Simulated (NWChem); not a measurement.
Species: AlAsH₃F₃; SMILES of its parts [AsH3].[Al]([F])([F])[F]

```xyz
8

Al     0.0000     0.0000     1.1703
F     -0.1010     1.6563     1.4109
F      1.4849    -0.7407     1.4109
F     -1.3839    -0.9156     1.4109
As     0.0000     0.0000    -1.4187
H      1.1048     0.7325    -2.1635
H     -1.1868     0.5905    -2.1635
H      0.0820    -1.3230    -2.1635
```
Atoms are numbered in this order, from 1.

Program: NWChem. Pople sets run with spherical d functions. The geometry was optimised at PBE-D3(BJ)/def2-SVP.

Order these by “dipole (D)”, lowest first: Hartree-Fock/STO-3G; Hartree-Fock/6-31G*; Hartree-Fock/3-21G; Hartree-Fock/6-311G**.

Hartree-Fock/STO-3G (5.17), Hartree-Fock/3-21G (5.37), Hartree-Fock/6-31G* (5.48), Hartree-Fock/6-311G** (5.59)
